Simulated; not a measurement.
All-electron atom: Ag3+ in [Kr] 4d8. Calculated with a radial shooting solver on a logarithmic mesh with Libxc functionals: Dirac Kohn-Sham, PBE, spin-unpolarised, spherical densities, finite nucleus; open shells fill j = l - 1/2 first; Fermi nuclear charge, rms radius 4.5454 fm.

Normalised radial functions P(r) = r R(r) (large component), r in bohr:

```
   r/bohr * 3d5/2, o 4s1/2, + 4p3/2 (the largest magnitude, 1.69, reaches the edge; | marks zero, & curves that meet)
 0.001421                             &o
 0.002172                             &o
 0.003345                             & o
 0.005112                             &  o
 0.007874                             &   o
  0.01203                             *+  o
  0.01853                             * + o
  0.02832                             |* &
  0.04328                            o| *  +
  0.06666                       o     |    * +
   0.1019                      o      |    +     *
   0.1569                           + o                   *
   0.2398                    +        |         o                *
   0.3693                       +     |      o                 *
   0.5643                  o          |        +    *
   0.8692         o                   |   *             +
    1.328                   o         *           +
    2.046                           o *  +
    3.126                             &
    4.816                             &
    7.358                             &
```

3d5/2: eigenvalue -395.09 eV, 0 radial nodes, <r> = 0.347 bohr, 90 % of the charge inside 0.549 bohr. 4s1/2: eigenvalue -133.57 eV, 3 radial nodes at r = 0.0391, 0.157, 0.438 bohr, <r> = 0.906 bohr, 90 % of the charge inside 1.31 bohr. 4p3/2: eigenvalue -95.116 eV, 2 radial nodes at r = 0.141, 0.447 bohr, <r> = 0.996 bohr, 90 % of the charge inside 1.47 bohr.

Run time: the calculation behind this took 0.12 s of wall time on one thread (processor not recorded).
